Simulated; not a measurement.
Program: an electronic-structure code. Geometries: PBE0-D4/def2-TZVP. ΔE: electronic, gas phase. CCSD(T)/CBS adds triple-zeta CCSD(T) − MP2 to the extrapolated MP2 energy (def2 sets, frozen cores). Functionals use def2-TZVPP. HSE06 is defined as in plane-wave codes.

Reaction (ligand exchange at the Al–C bond): `[AlH2][CH]1N[SiH2]1` + `[CH2]1[NH][AlH]1` → `[AlH2][N]1[CH2][AlH]1` + `C1N[SiH2]1`

CCSD(T)/CBS gives -95.8 kJ/mol.

Q: Another level gave -103.8 kJ/mol. Which?
A. HF/def2-TZVPP
B. HSE06-D4/def2-TZVPP
C. LDA (SPW92)/def2-TZVPP
D. SCS-MP2/def2-TZVPP

A: D. SCS-MP2/def2-TZVPP -103.8, HF/def2-TZVPP -111.1, LDA (SPW92) -86.8, HSE06-D4 -91.4 kJ/mol.

Largest T1 diagnostic among the species: 0.015.

From PBE to PBE0 (25 % exact exchange), in def2-TZVPP and without D4, ΔE moves by −3.4 kJ/mol. In def2-TZVPP, CCSD(T) changes the Hartree–Fock value by +12.2 kJ/mol (the triples alone add +2.0 kJ/mol) and MP2 changes it by +9.5 kJ/mol.

CCSD(T)/CBS has its own doubt, a few kJ/mol and more with outer-core shells, so smaller differences from it don't rank the levels.

Wall times of runs on species here (7 to 10 atoms): PBE0-D4/def2-TZVPP single point (4 runs), 1.4 to 3.9 s each; PBE0-D4/def2-TZVP vibrational analysis (4 runs), 42 s to 2.9 min each. They ran on 2 threads of Arm Neoverse V1 or Arm Neoverse V2. The hosts were shared, so the times are rough. The program was a development build.
